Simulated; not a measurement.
Task: Spin polarisation of the 4f6 shell in Sm2+. Start: [Xe] 4f(up 3, down 3); electrons of 4f are moved from spin down to spin up, other shells keep equal spins. All-electron calculation, non-relativistic Kohn-Sham, BLYP, spin-polarised, spherical densities, point nucleus. Program: a radial shooting solver on a logarithmic mesh with Libxc functionals. Estimate the energy gained and the exchange splitting at a moment of 6 Bohr magnetons.

Result: At moment 6 the spin-polarisation energy is -6.310 eV and the 4f exchange splitting 4.167 eV, that is 0.695 eV per Bohr magneton; E = -I m^2/4 would give I = 0.701 eV.

Cost: of two timed runs behind this, the shorter took 0.3 s of wall time and the longer 0.31 s, on one thread (processor not recorded).
